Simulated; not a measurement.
Reactions of `C[CH](C)[SnH3]`.

Program: an electronic-structure code. Geometries: PBE0-D4/def2-TZVP. ΔE: electronic, gas phase. CCSD(T)/CBS is the MP2 limit (def2-TZVPP, def2-QZVPP) plus CCSD(T) − MP2 in def2-TZVPP, frozen cores. This one scheme is used for every species. Functionals use def2-TZVPP. def2 core potentials past Kr. For Sn, Te outer-core shells are correlated without core-valence functions, which leaves a few kJ/mol of doubt a bond. Scalar relativity is left out up to krypton. Each species was taken in one conformer, which may not be the lowest.

```csv
reaction,ωB97M-V (kcal/mol),MP2/CBS(def2) (kcal/mol)
`C[CH](C)[SnH3]` + `N[CH2][SnH3]` → `[SnH3][SnH3]` + `CC(C)CN`,-24.4,-22.9
`C[CH](C)[SnH3]` + `CCBS` → `CCBSC` + `C[CH2][SnH3]`,1.0,1.7
`C[CH](C)[SnH3]` + `N[SiH](O)F` → `N[SiH](F)[O][SnH3]` + `CCC`,-16.5,-14.9
`C[CH](C)[SnH3]` + `[NH2][ZnH]` → `C[NH][ZnH]` + `C[CH2][SnH3]`,10.7,12.8
`C[CH](C)[SnH3]` + `[TeH][C]1=[CH][AlH]1` → `[SnH3][C]1=[CH][AlH]1` + `CC(C)[TeH]`,0.4,0.9
`C[CH](C)[SnH3]` + H₂ → `[SnH4]` + `CCC`,-12.8,-7.2
`C[CH](C)[SnH3]` + `C[SiH2]N` → `C[SiH2][NH][SnH3]` + `CCC`,-8.0,-7.5
```

(1) Give the CCSD(T)/CBS values in the same order. (Estimate.)

Largest T1 diagnostic: 0.016, for `[NH2][ZnH]`.

Answers

(1) The calculation gave: -23.3, 1.6, -16.0, 11.7, 0.4, -9.8, -8.1 kcal/mol.

Wall times of runs on species here (2 to 16 atoms): PBE0-D4/def2-TZVPP single point (19 runs), 0.05 to 6 s each; PBE0-D4/def2-TZVP vibrational analysis (16 runs), 0.15 s to 4.3 min each. They ran on 2 to 4 threads of various AMD EPYC, Arm Neoverse and Intel Xeon processors (where recorded). Some hosts were shared, so the times are rough. The program was a development build.
